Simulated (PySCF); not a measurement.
**Energy profile**

The step: CH₅N ([CH3][NH2]) + BH₃S ([BH2][SH]) → CH₆BN ([BH2][NH][CH3]) + H₂S; bonds formed: S2–H5; dative contacts that become bonds: B1–N6; bonds broken: B1–S2, H5–N6 (atoms numbered as in the saddle structure below).

```
atom    x (Å)    y (Å)    z (Å)
  B1  -1.1216  -0.4554  -0.1496
  S2  -0.5985  -1.3865   1.7812
  H3  -0.8196  -1.2800  -0.9663
  H4  -2.2818  -0.2146   0.0337
  H5  -0.0757  -0.0605   1.3519
  N6  -0.1842   0.7191   0.0281
  C7   1.0506   0.7708  -0.7317
  H8   0.5011  -2.0282   1.3549
  H9  -0.6395   1.6188   0.0836
 H10   1.6039  -0.1609  -0.5872
 H11   0.8801   0.8856  -1.8084
 H12   1.6849   1.5920  -0.3901
```

Electronic energies by CCSD(T) at an estimated basis limit (MP2 extrapolated from triple and quadruple zeta, plus CCSD(T) − MP2 in triple zeta), on PBE0-D4/def2-TZVP structures; CH8BNS, singlet; no counterpoise correction. Program: PySCF 2.14 with density fitting (its default auxiliary sets; JK sets also for MP2 and CCSD(T)). Basis: def2-TZVPP and def2-QZVPP. Cores are frozen in the correlated methods. Extrapolation: Hartree–Fock as exp(−7.88 √X), correlation as X^−2.97.

Question: Give the profile in eV, counted from the separated reactants. (Judge from chemistry; the value comes from the calculation.)

Answer: Computed:
```
                                                                                                                                   point      eV
separated: BH3S (linked as [BH2][SH]; B1, S2, H3, H4, H8; singlet) + CH5N (linked as [CH3][NH2]; H5, N6, C7, H9, H10, H11, H12; singlet)   0.000
                                                                                                                         start structure  -1.145
                                                                                                                                  saddle   0.349
                                                                                                                           end structure  -0.688
                 separated: CH6BN (linked as [BH2][NH][CH3]; B1, H3, H4, N6, C7, H9, H10, H11, H12; singlet) + H2S (S2, H5, H8; singlet)  -0.601
```

The T1 diagnostic stays at or below 0.015.

For scale, one of the runs: CCSD(T)/def2-TZVPP, 247 basis functions, launched by `OMP_NUM_THREADS=4 python run.py`. Hardware: 4 CPU threads of an Arm Neoverse V2, shared host. Wall time 17 min; peak host memory 5 GiB.
